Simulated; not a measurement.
All-electron atom: Fm36+ in [Kr] 4d10 4f14 5s2 5p2 (the NIST ground configuration). Method: scalar-relativistic Kohn-Sham, PBE, spin-unpolarised, spherical densities, point nucleus; computed with a radial shooting solver on a logarithmic mesh with Libxc functionals. Some entries of the table are withheld. Estimate them.

orbital,occ.,eigenvalue (eV),<r> (bohr)
1s,2,-144191.8,(1)
2s,2,(2),0.05019
2p,6,-23331.25,0.04809
3s,2,-8315.436,0.1297
3p,6,-6821.798,0.1361
3d,10,-5708.304,(3)
4s,2,-3026.664,0.2766
4p,6,-2535.041,0.3007
4d,10,-2106.691,0.3084
4f,14,-1678.902,0.2940
5s,2,-1462.909,0.5248
5p,2,-1279.469,(4)

Answer. 
(1) 1s <r> (bohr): 0.01196
(2) 2s eigenvalue (eV): -28815.83
(3) 3d <r> (bohr): 0.1243
(4) 5p <r> (bohr): 0.5728

The calculation behind this took 0.13 s (wall time) on one thread (processor not recorded).
